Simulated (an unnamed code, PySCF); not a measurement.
Noncovalent pair: H2O (SMILES O) (first 3 atoms) with C3H6O (SMILES CC(C)=O); geometry from B3LYP-D3(BJ)/def2-TZVP.
(charge 0, multiplicity 1):
```xyz
13

O     -0.717     0.585     0.451
H     -0.625    -0.067     1.168
H     -0.588     0.095    -0.366
C      0.319     1.271     3.542
C      0.158    -0.219     3.710
C      0.516    -0.796     5.057
O     -0.246    -0.932     2.813
H      1.264     1.608     3.973
H      0.251     1.554     2.494
H     -0.479     1.771     4.099
H      0.212    -1.838     5.115
H      1.597    -0.724     5.203
H      0.050    -0.219     5.859
```

Counterpoise-corrected where a basis set is named; no monomer relaxation.

Frozen-core correlation. CBS(a, b) extrapolates the correlation energy as X⁻³ and adds the Hartree–Fock energy of set b.

Programs: unnamed code (Gaussian basis) for Hartree–Fock, density functionals and correlated methods; PySCF for the dispersion terms. Each number belongs to the level named beside it.

PBE/def2-TZVPPD gives -6.29 kcal/mol for the interaction energy.

### Question
Where do these levels fall relative to PBE: PBE-D3(BJ)/def2-TZVPPD, r2SCAN/def2-TZVPPD, B3LYP/def2-TZVPPD, wB97M-V/def2-TZVPPD, B2PLYP/def2-TZVPPD, MP2/CBS(aug-cc-pVDZ, aug-cc-pVTZ), MP2/CBS(aug-cc-pVDZ, aug-cc-pVTZ) + ΔCCSD(T)/aug-cc-pVDZ.

### Answer
PBE-D3(BJ)/def2-TZVPPD -0.93; r2SCAN/def2-TZVPPD -0.66; B3LYP/def2-TZVPPD 0.61; wB97M-V/def2-TZVPPD -0.61; B2PLYP/def2-TZVPPD 0.23; MP2/CBS(aug-cc-pVDZ, aug-cc-pVTZ) -0.30; MP2/CBS(aug-cc-pVDZ, aug-cc-pVTZ) + ΔCCSD(T)/aug-cc-pVDZ -0.30 kcal/mol. 2 of 7 lie above PBE; the widest gap is to PBE-D3(BJ)/def2-TZVPPD.

The unnamed code is a first-principles code.
